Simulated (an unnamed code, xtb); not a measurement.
## C4H6BBr: which of two structures lies lower

Structure I is `B/C(Br)=C\C=C`, a singlet and structure II is a singlet given by its coordinates. Both are isolated molecules in the gas phase, relaxed with PBE-D3(BJ)/def2-SVP; the shapes shown needn't be the lowest conformers.

I (Å):

```xyz
12

C     1.5716   -1.1210   -0.4124
C     0.2380   -1.2544   -0.0891
C    -0.5395   -0.3236    0.6973
C    -1.8529   -0.5268    0.9723
B     2.5034    0.0338   -0.0096
Br    2.3348   -2.5308   -1.4784
H     2.0642    0.9461    0.6652
H     3.6663    0.0515   -0.3520
H    -0.3072   -2.1451   -0.4530
H    -0.0314    0.5763    1.0781
H    -2.4322    0.1906    1.5725
H    -2.3829   -1.4198    0.6020
```

II (Å):

```json
{"atom": "C", "x (Å)": "-1.7668", "y (Å)": "-0.8157", "z (Å)": "-0.1048"}
{"atom": "C", "x (Å)": "-1.2099", "y (Å)": "-1.6578", "z (Å)": "-1.0128"}
{"atom": "C", "x (Å)": "0.0101", "y (Å)": "-1.3027", "z (Å)": "-1.7135"}
{"atom": "C", "x (Å)": "0.7320", "y (Å)": "-1.9647", "z (Å)": "-2.6387"}
{"atom": "B", "x (Å)": "-1.1578", "y (Å)": "0.5912", "z (Å)": "0.2656"}
{"atom": "Br", "x (Å)": "0.6036", "y (Å)": "0.4625", "z (Å)": "-1.1221"}
{"atom": "H", "x (Å)": "-0.6218", "y (Å)": "0.7080", "z (Å)": "1.3595"}
{"atom": "H", "x (Å)": "-1.7402", "y (Å)": "1.5874", "z (Å)": "-0.1415"}
{"atom": "H", "x (Å)": "-2.6967", "y (Å)": "-1.1376", "z (Å)": "0.3994"}
{"atom": "H", "x (Å)": "-1.6351", "y (Å)": "-2.6424", "z (Å)": "-1.2726"}
{"atom": "H", "x (Å)": "0.3833", "y (Å)": "-2.9581", "z (Å)": "-2.9605"}
{"atom": "H", "x (Å)": "1.6498", "y (Å)": "-1.5635", "z (Å)": "-3.0873"}
```

Close contacts (Å): C1–C2 1.36, C1–B5 1.58, C2–C3 1.45, C3–C4 1.35, C3–Br6 1.95, B5–Br6 2.25, C1–H9 1.11, C2–H10 1.10, C4–H11 1.10, C4–H12 1.10, B5–H7 1.22, B5–H8 1.22.

Task: Which of the two would you expect CCSD(T)/def2-SVP + ΔMP2/def2-TZVPP electronic energies to favour?

Result: Not settled: CCSD(T)/def2-SVP + ΔMP2/def2-TZVPP gives E(II) − E(I) = −2.3 kcal/mol, but this leans on the basis-set step: CCSD(T) alone gives +0.2 kcal/mol.

How the difference moves with the method:

| level | geometry | E(II) − E(I) (kcal/mol) | departure from the last row (kcal/mol) | job, with rough time for the two |
| --- | --- | --- | --- | --- |
| GFN2-xTB | GFN2-xTB | −6.5 | −4.2 | optimisation |
| HF/STO-3G | GFN2-xTB | −11.3 | −9.0 | single point, 0.48 s |
| r2SCAN-D4/def2-SVP | GFN2-xTB | −3.2 | −0.9 | single point, 3.1 s |
| PBE-D3(BJ)/def2-SVP | PBE-D3(BJ)/def2-SVP | −4.7 | −2.4 | optimisation, 18 s |
| HF/def2-SVP | PBE-D3(BJ)/def2-SVP | +8.7 | +11.0 | part of the CCSD(T) run |
| MP2/def2-SVP | PBE-D3(BJ)/def2-SVP | −0.8 | +1.5 | part of the CCSD(T) run |
| CCSD(T)/def2-SVP | PBE-D3(BJ)/def2-SVP | +0.2 | +2.4 | single point |
| CCSD(T)/def2-SVP + ΔMP2/def2-TZVPP | PBE-D3(BJ)/def2-SVP | −2.3 |  | single point, 51 s |

HF/def2-SVP puts the two in the other order. CCSD(T)/def2-SVP finds them nearly level. The largest departure from CCSD(T)/def2-SVP + ΔMP2/def2-TZVPP is that of HF/def2-SVP, 11.0 kcal/mol. The last row adds to CCSD(T) the change of the MP2 difference between the two basis sets, here −2.4 kcal/mol.

With thermal terms from frequencies at re-optimised GFN2-xTB minima (ideal gas, soft modes damped towards free rotors, one conformer each, 298.15 K, 1 atm): on the last row, ΔE + ΔZPE = −1.6, ΔH = −2.2, ΔG = −0.4 kcal/mol.

The correlated steps freeze 14 core orbitals; the filled d shell of Br is correlated, in a basis made for valence electrons. Codes used: unnamed code, xtb 6.7.1; the last row on 2 threads of Intel(R) Xeon(R) 6975P-C (Granite Rapids) on a shared host.
